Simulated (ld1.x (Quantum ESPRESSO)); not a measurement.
**PBE PAW dataset for Mo (Z = 42), scalar-relativistic all-electron reference.**

Input for ld1.x (Quantum ESPRESSO) 7.5:

```
&input
   title='Mo', zed=42., rel=1, dft='PBE', iswitch=3,
   config='[Kr] 4d5 5s1 5p0',
   nld=3, rlderiv=4.10, eminld=-2.0, emaxld=5.0, deld=0.02
 /
 &inputp
   pseudotype=3, lpaw=.true., tm=.true., lloc=-2, rcloc=3.60,
   nlcc=.true., new_core_ps=.true., rcore=1.85,
   which_augfun='BESSEL', rmatch_augfun=2.15,
   file_pseudopw='Mo.UPF', file_wfcaegen='ae.wfc', file_wfcncgen='nc.wfc', file_beta='beta', file_chi='chi', file_wfcusgen='us.wfc'
 /
6
5S  1  0   1.00   0.00  2.30  3.10  0.0
5S  1  0   0.00   0.60  2.30  3.10  0.0
5P  2  1   0.00   0.00  3.25  3.80  0.0
5P  2  1   0.00   2.95  3.25  3.80  0.0
4D  3  2   5.00   0.00  2.10  2.65  0.0
4D  3  2   0.00   3.55  2.10  2.65  0.0
 &test
   configts(1)='4d5 5s1 5p0'
 /
```

Command:

```bash
ld1.x < Mo.in > Mo.out
```

Resulting log (shortened: banner, matrices, multipoles, cross overlaps and the repeated all-electron block are left out):

```
Program LD1 v.7.5
     --------------------------- All-electron run ----------------------------

     Mo
     scalar relativistic calculation

     atomic number is 42.00
     dft =PBE   lsd =0 sic =0 latt =0  beta=0.20 tr2=1.0E-14
     Exchange-correlation= PBE
                           (   1   4   3   4   0   0   0)
     mesh =1229 r(mesh) = 100.71859 a.u. xmin = -7.00 dx = 0.01250
     1 Ry =  13.60569312 eV, c = 137.03599908

     n l     nl                  e(Ry)          e(Ha)          e(eV)
     1 0     1S 1( 2.00)     -1456.9408      -728.4704    -19822.6900
     2 0     2S 1( 2.00)      -205.7692      -102.8846     -2799.6323
     2 1     2P 1( 6.00)      -183.9502       -91.9751     -2502.7696
     3 0     3S 1( 2.00)       -35.0245       -17.5123      -476.5332
     3 1     3P 1( 6.00)       -27.8740       -13.9370      -379.2445
     4 0     4S 1( 2.00)        -4.7294        -2.3647       -64.3466
     4 1     4P 1( 6.00)        -2.8286        -1.4143       -38.4852
     3 2     3D 1(10.00)       -16.2417        -8.1208      -220.9794
     4 2     4D 1( 5.00)        -0.2758        -0.1379        -3.7528
     5 0     5S 1( 1.00)        -0.3003        -0.1502        -4.0863
     5 1     5P 1( 0.00)        -0.0767        -0.0383        -1.0434

     final scf error:  3.3E-18 reached in  30 iterations

     Etot =   -8097.243804 Ry,   -4048.621902 Ha, -110168.614336 eV

     Ekin =    8348.961097 Ry,    4174.480548 Ha,  113593.402581 eV
     Encl =  -19514.479581 Ry,   -9757.239791 Ha, -265508.020634 eV
     Eh   =    3315.195666 Ry,    1657.597833 Ha,   45105.534870 eV
     Exc  =    -246.920985 Ry,    -123.460493 Ha,   -3359.531153 eV

     normalization and overlap integrals

     s(1S/1S) =  1.000000  <r> =   0.0352  <r2> =    0.0017  r(max) =   0.0229
     s(2S/2S) =  1.000000  <r> =   0.1537  <r2> =    0.0279  r(max) =   0.1303
     s(2P/2P) =  1.000000  <r> =   0.1340  <r2> =    0.0219  r(max) =   0.1041
     s(3S/3S) =  1.000000  <r> =   0.4289  <r2> =    0.2107  r(max) =   0.3819
     s(3P/3P) =  1.000000  <r> =   0.4306  <r2> =    0.2158  r(max) =   0.3771
     s(4S/4S) =  1.000000  <r> =   1.1075  <r2> =    1.3914  r(max) =   0.9874
     s(4P/4P) =  1.000000  <r> =   1.2378  <r2> =    1.7597  r(max) =   1.0777
     s(3D/3D) =  1.000000  <r> =   0.4153  <r2> =    0.2074  r(max) =   0.3246
     s(4D/4D) =  1.000000  <r> =   1.9997  <r2> =    5.0758  r(max) =   1.3838
     s(5S/5S) =  1.000000  <r> =   3.5954  <r2> =   14.9208  r(max) =   2.9295
     s(5P/5P) =  1.000000  <r> =   5.3883  <r2> =   34.4647  r(max) =   4.1055

     ------------------------ End of All-electron run ------------------------

     --------------------- Generating PAW atomic setup --------------------

      Generating local potential from pseudized AE potential:
      Matching radius rcloc =   3.6000
      Enforcing V''(0)=0 (lloc=-2)

      Local pseudo, rcloc= 3.623 Estimated cut-off energy=     2.34 Ry

      Computing core charge for nlcc:

       r > 1.87 : true rho core
      Core charge pseudized with two Bessel functions
      Integrated core pseudo-charge :   9.24
      Wfc-us  5S rcutus= 3.118  Estimated cut-off energy=     4.65 Ry
      Wfc-us  5S rcutus= 3.118  Estimated cut-off energy=     6.56 Ry
      Wfc-us  5P rcutus= 3.809  Estimated cut-off energy=     5.10 Ry
      Wfc-us  5P rcutus= 3.809  Estimated cut-off energy=     5.54 Ry
      Wfc-us  4D rcutus= 2.618  Estimated cut-off energy=    17.00 Ry
      Wfc-us  4D rcutus= 2.618  Estimated cut-off energy=    17.51 Ry

     Required augmentation: BESSEL   radius:    2.150000
     Suggested rho cutoff for augmentation:  21.08 Ry

     Estimated PAW energy = -256.228231 Ryd

     ------------------- End of pseudopotential generation -------------------

     Computing logarithmic derivative in   4.08001
     Computing logarithmic derivative in   4.08001
     Computing the partial wave expansion
     R is outside the sphere for l=    0 j= 0.00
     R is outside the sphere for l=    0 j= 0.00
     R is outside the sphere for l=    1 j= 0.00
     R is outside the sphere for l=    1 j= 0.00
     R is outside the sphere for l=    2 j= 0.00
     R is outside the sphere for l=    2 j= 0.00

     ---------------------- Testing the pseudopotential ----------------------

     Mo
     scalar relativistic calculation

     atomic number is 42.00   valence charge is  6.00
     dft = SLA  PW   PBX  PBC   lsd =0 sic =0 latt =0  beta=0.20 tr2=1.0E-14
     mesh =1229 r(mesh) = 100.71859 xmin = -7.00 dx = 0.01250

     n l     nl             e AE (Ry)        e PS (Ry)    De AE-PS (Ry)
     3 2     4D   1( 5.00)       -0.27582       -0.27582        0.00000
     1 0     5S   1( 1.00)       -0.30034       -0.30034        0.00000
     2 1     5P   1( 0.00)       -0.07669       -0.07669        0.00000

     eps = 6.5E-16  iter =  3

     Etot =   -8097.243804 Ry,   -4048.621902 Ha, -110168.614336 eV
     Etotps =  -256.228231 Ry,    -128.114116 Ha,   -3486.162683 eV

     Ekin =      41.541473 Ry,      20.770736 Ha,     565.200528 eV
     Encl =     -65.680737 Ry,     -32.840368 Ha,    -893.631945 eV
     Ehrt =      14.832017 Ry,       7.416009 Ha,     201.799878 eV
     Ecxc =    -246.920985 Ry,    -123.460492 Ha,   -3359.531144 eV
     (Ecc =     -12.116424 Ry,      -6.058212 Ha,    -164.852348 eV)

     ---------------------- End of pseudopotential test ----------------------
```

Generation and configuration tests took about 3.1 s on one core of a shared server CPU.

Transferability test of the new file with ld1.x, input:

```
&input
   title='Mo', zed=42., rel=1, dft='PBE', iswitch=2,
   config='[Kr] 4d5 5s1 5p0'
 /
 &test
   file_pseudo='Mo.UPF', nconf=8,
   configts(1)='4d5 5s1 5p0',
   configts(2)='4d5 5s0 5p0',
   configts(3)='4d4 5s0 5p0',
   configts(4)='4d3 5s0 5p0',
   configts(5)='4d6 5s0 5p0',
   configts(6)='4d5.5 5s0.5 5p0',
   configts(7)='4d2 5s0 5p0',
   configts(8)='4d5 5s0.5 5p0'
 /
```

```bash
ld1.x < Mo.test.in > Mo.test.out
```

Pseudopotential blocks of its output, shortened (energy terms left out; the distinct warnings before each block abridged to one line each):

```
     ---------------------- Testing the pseudopotential ----------------------

     n l     nl             e AE (Ry)        e PS (Ry)    De AE-PS (Ry)
     3 2     4D   1( 5.00)       -0.27582       -0.27582        0.00000
     1 0     5S   1( 1.00)       -0.30034       -0.30034        0.00000
     2 1     5P   1( 0.00)       -0.07669       -0.07669        0.00000

     eps = 6.5E-16  iter =  3

     Etot =   -8097.243804 Ry,   -4048.621902 Ha, -110168.614336 eV
     Etotps =  -256.228231 Ry,    -128.114116 Ha,   -3486.162683 eV

     ---------------------- End of pseudopotential test ----------------------

          ---------------------- Testing the pseudopotential ----------------------

     n l     nl             e AE (Ry)        e PS (Ry)    De AE-PS (Ry)
     3 2     4D   1( 5.00)       -0.76541       -0.77067        0.00526  !
     1 0     5S   1( 0.00)       -0.72238       -0.72560        0.00322
     2 1     5P   1( 0.00)       -0.43422       -0.43638        0.00216

     eps = 6.1E-15  iter = 10

     Etot =   -8096.737397 Ry,   -4048.368698 Ha, -110161.724320 eV
     Etotps =  -255.720424 Ry,    -127.860212 Ha,   -3479.253620 eV
     dEtot_ae =       0.506407 Ry
     dEtot_ps =       0.507807 Ry,   Delta E=      -0.001400 Ry

     ---------------------- End of pseudopotential test ----------------------

          Warning: n=3, l=2 expected 0 nodes, found 1
     ---------------------- Testing the pseudopotential ----------------------

     n l     nl             e AE (Ry)        e PS (Ry)    De AE-PS (Ry)
     3 2     4D   1( 4.00)       -1.53074       -1.55788        0.02714  !
     1 0     5S   1( 0.00)       -1.30116       -1.31363        0.01247  !
     2 1     5P   1( 0.00)       -0.93263       -0.94306        0.01043  !

     eps = 2.0E-15  iter =  9

     Etot =   -8095.600994 Ry,   -4047.800497 Ha, -110146.262764 eV
     Etotps =  -254.568188 Ry,    -127.284094 Ha,   -3463.576640 eV
     dEtot_ae =       1.642810 Ry
     dEtot_ps =       1.660044 Ry,   Delta E=      -0.017233 Ry

     ---------------------- End of pseudopotential test ----------------------

          ---------------------- Testing the pseudopotential ----------------------

     n l     nl             e AE (Ry)        e PS (Ry)    De AE-PS (Ry)
     3 2     4D   1( 3.00)       -2.41857       -2.47427        0.05570  !
     1 0     5S   1( 0.00)       -1.96231       -1.98789        0.02558  !
     2 1     5P   1( 0.00)       -1.51918       -1.54420        0.02502  !

     eps = 1.2E-15  iter = 11

     Etot =   -8093.635334 Ry,   -4046.817667 Ha, -110119.518600 eV
     Etotps =  -252.562076 Ry,    -126.281038 Ha,   -3436.282099 eV
     dEtot_ae =       3.608470 Ry
     dEtot_ps =       3.666155 Ry,   Delta E=      -0.057685 Ry

     ---------------------- End of pseudopotential test ----------------------

          ---------------------- Testing the pseudopotential ----------------------

     n l     nl             e AE (Ry)        e PS (Ry)    De AE-PS (Ry)
     3 2     4D   1( 6.00)       -0.16965       -0.16298       -0.00666  !
     1 0     5S   1( 0.00)       -0.25380       -0.25393        0.00013
     2 1     5P   1( 0.00)       -0.05553       -0.05678        0.00125

     eps = 1.1E-15  iter = 18

     Etot =   -8097.187759 Ry,   -4048.593880 Ha, -110167.851813 eV
     Etotps =  -256.168332 Ry,    -128.084166 Ha,   -3485.347714 eV
     dEtot_ae =       0.056044 Ry
     dEtot_ps =       0.059899 Ry,   Delta E=      -0.003855 Ry

     ---------------------- End of pseudopotential test ----------------------

          ---------------------- Testing the pseudopotential ----------------------

     n l     nl             e AE (Ry)        e PS (Ry)    De AE-PS (Ry)
     3 2     4D   1( 5.50)       -0.21805       -0.21392       -0.00413
     1 0     5S   1( 0.50)       -0.27516       -0.27487       -0.00030
     2 1     5P   1( 0.00)       -0.06482       -0.06518        0.00036

     eps = 9.3E-16  iter = 10

     Etot =   -8097.223237 Ry,   -4048.611618 Ha, -110168.334509 eV
     Etotps =  -256.206590 Ry,    -128.103295 Ha,   -3485.868240 eV
     dEtot_ae =       0.020567 Ry
     dEtot_ps =       0.021641 Ry,   Delta E=      -0.001074 Ry

     ---------------------- End of pseudopotential test ----------------------

          ---------------------- Testing the pseudopotential ----------------------

     n l     nl             e AE (Ry)        e PS (Ry)    De AE-PS (Ry)
     3 2     4D   1( 2.00)       -3.40343       -3.50724        0.10381  !
     1 0     5S   1( 0.00)       -2.69065       -2.74409        0.05344  !
     2 1     5P   1( 0.00)       -2.17762       -2.23262        0.05500  !

     eps = 9.8E-15  iter =  9

     Etot =   -8090.731820 Ry,   -4045.365910 Ha, -110080.014279 eV
     Etotps =  -249.580897 Ry,    -124.790448 Ha,   -3395.721091 eV
     dEtot_ae =       6.511984 Ry
     dEtot_ps =       6.647334 Ry,   Delta E=      -0.135350 Ry

     ---------------------- End of pseudopotential test ----------------------

          ---------------------- Testing the pseudopotential ----------------------

     n l     nl             e AE (Ry)        e PS (Ry)    De AE-PS (Ry)
     3 2     4D   1( 5.00)       -0.51001       -0.51198        0.00197
     1 0     5S   1( 0.50)       -0.50411       -0.50527        0.00116
     2 1     5P   1( 0.00)       -0.24675       -0.24738        0.00063

     eps = 5.2E-15  iter =  9

     Etot =   -8097.043394 Ry,   -4048.521697 Ha, -110165.887628 eV
     Etotps =  -256.027533 Ry,    -128.013767 Ha,   -3483.432046 eV
     dEtot_ae =       0.200409 Ry
     dEtot_ps =       0.200698 Ry,   Delta E=      -0.000289 Ry

     ---------------------- End of pseudopotential test ----------------------
```
